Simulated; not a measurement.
Results of a calculation; reference values are marked as such.
Minus the highest occupied eigenvalue as an estimate of the ionisation energy, Re60+ to Re74+. The LB94 potential has the -1/r tail that LDA and GGA lack but no energy functional. Code: a radial shooting solver on a logarithmic mesh with Libxc functionals. Model: scalar-relativistic Kohn-Sham, LB94 model potential, spin-polarised, spherical densities, finite nucleus; open shells are filled with parallel spins first (spin-orbit coupling, left out, can overturn this in heavy ions); Fermi nuclear charge, rms radius 5.3698 fm.

Re60+: configuration [Ne] 3s2 3p3; HOMO 3p up; -e(HOMO) (eV) 6424.3; <r> (bohr) 0.180; IE, NIST (eV) 6300; kind theory
Re61+: configuration [Ne] 3s2 3p2; HOMO 3p up; -e(HOMO) (eV) 6553.3; <r> (bohr) 0.179; IE, NIST (eV) 6810; kind theory
Re62+: configuration [Ne] 3s2 3p1; HOMO 3p up; -e(HOMO) (eV) 6682.8; <r> (bohr) 0.178; IE, NIST (eV) 6952; kind theory
Re63+: configuration [Ne] 3s2; HOMO 3s; -e(HOMO) (eV) 7263.7; <r> (bohr) 0.180; IE, NIST (eV) 7230; kind theory
Re64+: configuration [Ne] 3s1; HOMO 3s up; -e(HOMO) (eV) 7398.5; <r> (bohr) 0.179; IE, NIST (eV) 7366; kind theory
Re65+: configuration [Ne]; HOMO 2p; -e(HOMO) (eV) 16467.7; <r> (bohr) 0.0670; IE, NIST (eV) 16080; kind theory
Re66+: configuration [He] 2s2 2p5; HOMO 2p down; -e(HOMO) (eV) 16808.5; <r> (bohr) 0.0666; IE, NIST (eV) 16410; kind theory
Re67+: configuration [He] 2s2 2p4; HOMO 2p down; -e(HOMO) (eV) 17147.2; <r> (bohr) 0.0662; IE, NIST (eV) 16780; kind theory
Re68+: configuration [He] 2s2 2p3; HOMO 2p up; -e(HOMO) (eV) 17570.1; <r> (bohr) 0.0658; IE, NIST (eV) 17120; kind theory
Re69+: configuration [He] 2s2 2p2; HOMO 2p up; -e(HOMO) (eV) 17920.7; <r> (bohr) 0.0654; IE, NIST (eV) 19000; kind theory
Re70+: configuration [He] 2s2 2p1; HOMO 2p up; -e(HOMO) (eV) 18269.0; <r> (bohr) 0.0650; IE, NIST (eV) 19420; kind theory
Re71+: configuration [He] 2s2; HOMO 2s; -e(HOMO) (eV) 19991.8; <r> (bohr) 0.0731; IE, NIST (eV) 19950; kind theory
Re72+: configuration [He] 2s1; HOMO 2s up; -e(HOMO) (eV) 20329; <r> (bohr) 0.0728; IE, NIST (eV) 20297.4; kind theory
Re73+: configuration [He]; HOMO 1s; -e(HOMO) (eV) 81680; <r> (bohr) 0.0179; IE, NIST (eV) 81556.6; kind theory
Re74+: configuration 1s1; HOMO 1s up; -e(HOMO) (eV) 83120; <r> (bohr) 0.0178; IE, NIST (eV) 83162.4; kind theory

Reference values: NIST Atomic Spectra Database (exp. = measured, semi-emp. = semi-empirical, theory = theoretical value adopted there). Open shells are spherical and high-spin; term and fine-structure splittings are not resolved. Spin-orbit splitting is averaged out at the scalar-relativistic level.

Cost: 15 timed runs behind this took 0.02 to 0.11 s of wall time each (median 0.08 s), on one thread (processor not recorded).
